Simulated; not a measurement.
C4H10N, charge +1, triplet, at a GFN2-xTB geometry of the parent state (a state made from the parent by changing its charge; the spin is typed, not shown lowest); MP2/3-21G.

The input:
Input:
```yaml
crystal:
  periodic: [false, false, false]
  atoms:
    - {symbol: C, position_ang: [2.41420175, -0.34345025, 0.14281502]}
    - {symbol: C, position_ang: [1.16763974, 0.52810595, 0.01830074]}
    - {symbol: N, position_ang: [0.01087284, -0.26216530, -0.10568121]}
    - {symbol: C, position_ang: [-1.20234091, 0.30860639, 0.31898561]}
    - {symbol: C, position_ang: [-2.38670022, -0.31966492, -0.41012277]}
    - {symbol: H, position_ang: [2.38461120, -0.90155214, 1.07484248]}
    - {symbol: H, position_ang: [2.44819262, -1.05167500, -0.67956766]}
    - {symbol: H, position_ang: [3.31033945, 0.27177488, 0.12601803]}
    - {symbol: H, position_ang: [1.10811988, 1.25155756, 0.85321283]}
    - {symbol: H, position_ang: [1.26205032, 1.13676036, -0.90043657]}
    - {symbol: H, position_ang: [-1.21851915, 1.41038286, 0.21983953]}
    - {symbol: H, position_ang: [-1.31345080, 0.10260467, 1.40003588]}
    - {symbol: H, position_ang: [-2.34651313, -1.40001468, -0.30873072]}
    - {symbol: H, position_ang: [-2.34420222, -0.07278670, -1.46760732]}
    - {symbol: H, position_ang: [-3.32354026, 0.04652218, 0.00229041]}
basis:
  gaussian:
    orbitals: 3-21G.json
total_charge: 1
magnetization: {spin_polarized: true, initial_magnetization: 2}
correlation: {method: mp2}
```
The basis file holds 3-21G in the JSON format of the Basis Set Exchange.

The log (banner, timings and long lists left out):

```
Functional definition: HF
845 factors; integrals over basis functions are off by at most 1.0e-3 eV
mean field evaluation 1: about -5716.1658 eV, gradient 2.3e1 eV
mean field evaluation 2: about -5716.6560 eV, gradient 2.3e1 eV
mean field evaluation 4: about -5720.5407 eV, gradient 3.6e0 eV
mean field evaluation 8: about -5720.8135 eV, gradient 1.8e-1 eV
mean field evaluation 16: about -5720.8140 eV, gradient 1.3e-6 eV
mean field -5720.81398643 eV, -210.2360362945 hartree, gradient 1.3e-6 eV, S^2 2.022742; 0 other end points of the search recorded, 0 dependent functions left out
5 core orbitals not correlated
reference -5720.81398643 eV, -210.2360362945 hartree; 16, 14 occupied and 44, 46 virtual orbitals, 845 factors
second order -11.46975255 eV of doubles, -0.00000000 eV of singles
Total energy: -5732.28373899 eV, -210.6575419264 hartree
```
